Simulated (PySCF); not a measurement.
¹⁹F chemical shifts

- NMR shieldings at PBE0/pcSseg-1/GIAO
- GFN2-xTB structure
- program: PySCF 2.14.0 with density-fitted response routines
- a single conformation, no solvent model, no relativistic terms, fast rotation and ring inversion assumed for equivalent nuclei

Shieldings were converted by a linear fit to measured shifts: ¹⁹F (scatter 6.0 ppm rms, 7.0 ppm with the 5 outliers that the fit left out vs CFCl3, solution or neat liquid, with a term for F on sp3 carbon). A few per cent of atoms miss by over 2 rms, more outside the fitted compound classes.

(1) Give the ¹⁹F shifts of `Cc1nc(F)cc(F)p1`, `Fc1cn[nH]c1`, `C#Cc1ccc(C#N)c(F)c1`.

(2) Order these by ¹⁹F shift, lowest first.
A. Fc1cccc(F)p1
B. N#C/C=C1C=C/1F
C. FC[SiH2]O[SiH2][SiH3]
D. Fc1cn[nH]c1

Results:

(1) 
| compound | environment | δ (ppm) |
| --- | --- | --- |
| [CH3:1][c:2]1[n:3][c:4]([F:5])[cH:6][c:7]([F:8])[p:9]1 | F5: aryl fluorine | -54.7 |
| [CH3:1][c:2]1[n:3][c:4]([F:5])[cH:6][c:7]([F:8])[p:9]1 | F8: aryl fluorine | -60.4 |
| Fc1cn[nH]c1 | aryl fluorine | -181.4 |
| C#Cc1ccc(C#N)c(F)c1 | aryl fluorine | -104.4 |

(2) C (-270.5 ppm, fluorine on an sp3 carbon), D (-181.4 ppm, aryl fluorine), B (-104.5 ppm, vinylic fluorine), A (-77.1 ppm, aryl fluorine).

Cost: 7 timed runs behind this (PBE0/pcSseg-1 NMR shielding; inputs of 9 to 15 atoms) took 8.1 to 37 s of wall time each (median 16 s), on one thread of various AMD EPYC and Arm Neoverse processors (where recorded). Some hosts were shared, so the times are rough.
